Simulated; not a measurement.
Start from `C=CO[Si](O)(O)O` and change one atom or group to get `N[Si](O)(O)O`.

PBE0-D4/def2-TZVP geometries, multiplicity 1. Each molecule was computed in one conformer, which needn't be the lowest.

```tsv
property	`C=CO[Si](O)(O)O`
HOMO–LUMO gap (ωB97M-V/def2-TZVPP) / eV	11.15
size of the dipole moment (ωB97M-V/def2-TZVPP) / D	0.89
LUMO energy (PBE0/def2-TZVPP) / eV	0.50
LUMO energy (PBE/def2-TZVPP) / eV	-0.42
HOMO–LUMO gap (PBE0/def2-TZVPP) / eV	7.41
LUMO energy (ωB97M-V/def2-TZVPP) / eV	1.95
```

(1) What does the change do to each property? (An estimate is asked.)

Answers

(1) The program gave:
```
                                          property  `N[Si](O)(O)O`  shift
           HOMO–LUMO gap (ωB97M-V/def2-TZVPP) / eV           12.03   0.88
size of the dipole moment (ωB97M-V/def2-TZVPP) / D            1.07   0.18
                LUMO energy (PBE0/def2-TZVPP) / eV            0.59   0.09
                 LUMO energy (PBE/def2-TZVPP) / eV           -0.28   0.14
              HOMO–LUMO gap (PBE0/def2-TZVPP) / eV            8.18   0.77
             LUMO energy (ωB97M-V/def2-TZVPP) / eV            2.01   0.06
```

With PBE0 the HOMO falls by 0.68 eV and the LUMO rises by 0.09 eV, so the gap widens by about 0.77 eV. PBE moves the HOMO by -0.36 eV and ωB97M-V by -0.83 eV. Dipoles are sizes alone; their direction can turn.

Positive LUMOs are unbound, so they and the gaps depend on the basis.

Wall times of runs on species here (10 to 13 atoms): PBE0-D4/def2-TZVPP single point (2 runs), 0.95 to 2.9 s each on 2 to 4 threads, plus one NVIDIA H100 GPU for one of the runs; PBE0-D4/def2-TZVP vibrational analysis, 44 s on 4 threads. They ran on AMD EPYC 7R13 or AMD EPYC 9R45. The hosts and some GPUs were shared, so the times are rough. The program was a development build.
